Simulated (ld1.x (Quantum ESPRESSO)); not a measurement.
# Es (Z = 99): TM pseudisation with PBE, scalar-relativistic reference atom.

- Element: einsteinium (Es)
- Generator: ld1.x (Quantum ESPRESSO) 7.5
- Type: norm-conserving Troullier–Martins (Kleinman–Bylander form)
- Functional: PBE
- Relativity: scalar-relativistic
- Frozen core: [Xe] 4f14 5d10 6s2
- Valence charge: 19
- Reference configuration: 5f11 6p6 6d0 7s1 7p0 (charge +1)
- Partial waves: 7s (bound): rc 1.15 bohr; 6p (bound): rc 2.40 bohr; 5f (bound): rc 0.85 bohr; 6d (bound, empty): rc 2.60 bohr
- Local potential: the d channel
- Core correction: Bessel-smoothed model core, default radius (core density twice the valence density)

All-electron outer shells of the reference configuration (PBE, scalar-relativistic, ld1.x):

```
shell  level (eV)  outermost node (bohr)  outermost maximum (bohr)
   5d     -138.18                   0.38                      0.69
   6s      -64.94                   0.67                      1.17
   6p      -31.28                   0.77                      1.43
   5f      -11.26                   0.38                      0.84
   7s       -9.46                   1.52                      3.06
   6d       -6.33                   0.93                      2.24
   7p       -5.13                   1.99                      4.34
```

(1) Does the generator finish with these settings?

## Answers

(1) No. ld1.x (Quantum ESPRESSO) 7.5 stopped with "run_pseudo: Errors in PS-KS equation": the pseudo-atom solver did not find the valence states with the expected number of nodes, which is the usual sign of a ghost state. The 7s radius of 1.15 bohr lies inside the outermost node of the all-electron wave at 1.52 bohr. Before that it printed "Warning: n=1, l=0 expected 0 nodes, found 1".

The run behind this lasted 1.2 s of wall time on one thread (processor not recorded).
